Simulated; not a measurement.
Correlation energies from several functionals, in hartree. Species: Lr3+ [Rn] 5f14; P [Ne] 3s2 3p3. All-electron calculation, non-relativistic Kohn-Sham, PBE, spin-polarised, spherical densities, point nucleus. Program: a radial shooting solver on a logarithmic mesh with Libxc functionals. Every spin shell is full or empty, so the densities are truly spherical. Functionals are evaluated on that one density, not self-consistently.

functional     Lr3+         P
PW92        -10.980   -1.1127
VWN5        -11.023   -1.1184
PZ          -10.994   -1.1079
Wigner      -5.4642  -0.68831
Chachiyo    -10.871   -1.0902
PBEsol      -7.3619  -0.61603
LYP         -5.6298  -0.56727
P86         -7.4004  -0.59554
PW91        -7.0802  -0.57626
AM05        -10.408   -1.0070
OP (B88)    -5.5637  -0.54324
TPSS        -6.6163  -0.53001
revTPSS     -6.6601  -0.54490
B95         -8.2989  -0.60086
Tao-Mo      -6.5038  -0.47855

Of two timed runs behind this, the shorter took 0.12 s of wall time and the longer 0.32 s, on one thread (processor not recorded).
